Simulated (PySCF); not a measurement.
Species: C5H7F3O.
Numbering: `[F:1][CH:2]([F:3])[C@@H:4]1[CH2:5][O:6][C@@H:7]([F:8])[CH2:9]1`

Probes without a nucleus sit at each ring's centroid and 1 Å off its mean plane on both sides; NICS is minus the shielding there, NICSzz its component along the normal. Level: GIAO PBE0/pcSseg-1 (PySCF, non-relativistic, gas phase) on the PBE0-D3(BJ)/def2-SVP geometry, one conformer.

Ring bond lengths (Å), with Mayer bond orders in brackets: C4–C5 1.538 (0.97), C5–O6 1.422 (0.89), O6–C7 1.370 (1.03), C7–C9 1.515 (1.03), C9–C4 1.527 (0.96).

Problem. Give the NICS values of each ring in ppm.

Solution. 
```
          ring                                             type  NICS(0)  NICS(1), two faces  NICS(1)zz, two faces  rms pucker (Å)  centre to ring atoms, mean (Å)
C4–C5–O6–C7–C9  5-membered ring with O; formal bonds all single     -7.3         -3.1 / -4.3           -4.6 / -5.8            0.16                            1.24
```

Problem. What do they say, and how far can they be read as aromaticity?

Solution. 
- C4–C5–O6–C7–C9: mean NICS(1)zz -5.2 ppm, shielded. C4, C5, C7, C9 have four or more neighbours, and the NICS criterion for π rings isn't applied.

Problem. Give the inner angles of the rings and the Hirshfeld charges of the ring atoms.

Solution. 
- C4–C5–O6–C7–C9: C4 102.5° (-0.052 e), C5 106.2° (+0.001 e), O6 110.4° (-0.144 e), C7 106.0° (+0.124 e), C9 100.7° (-0.087 e); sum 525.7° against 540° for a flat convex ring.

Problem. How shielded are the nuclei of the rings and their hydrogens (means over atoms taken as equivalent)?

Solution. 
| atoms | environment | σ isotropic (ppm) | principal values of the symmetric part, first atom (ppm) |
| --- | --- | --- | --- |
| C4 | sp3 CH carbon | 142.8 | 118.7, 150.0, 159.8 |
| C5 | sp3 carbon bound to oxygen | 116.5 | 73.2, 104.6, 171.8 |
| O6 | cyclic ether oxygen | 229.9 | 173.5, 204.6, 311.8 |
| C7 | sp3 C–F carbon | 70.6 | 47.0, 73.9, 90.8 |
| C9 | ring CH2 carbon | 148.1 | 127.9, 147.3, 169.1 |
| H on C4 | methine hydrogen | 28.55 | 25.0, 27.0, 33.6 |
| H on C5 | methylene hydrogen | 27.11 | 22.2, 27.4, 31.7 |
| H on C5 | methylene hydrogen | 27.07 | 22.4, 26.5, 32.4 |
| H on C7 | methine hydrogen | 25.55 | 21.8, 24.4, 30.4 |
| H on C9 | methylene hydrogen | 29.38 | 25.7, 26.8, 35.6 |
| H on C9 | methylene hydrogen | 29.71 | 25.1, 29.1, 34.9 |

Problem. How do the values depend on the level or the medium?

Solution. 
| level | NICS(0), C4–C5–O6–C7–C9 | mean NICS(1)zz, C4–C5–O6–C7–C9 |
| --- | --- | --- |
| PBE0/pcSseg-1, gas | -7.3 | -5.2 |
| wB97X-D/pcSseg-1, gas | -7.2 | -5.1 |

The geometry is the same throughout.

Wall time of the runs with 16 atoms in the input: PBE0/pcSseg-1 NMR shielding, 32 s; wB97X-D/pcSseg-1 NMR shielding, 34 s. They ran on one thread of Arm Neoverse V1. This isn't a like-for-like benchmark. The hosts were shared with other jobs.
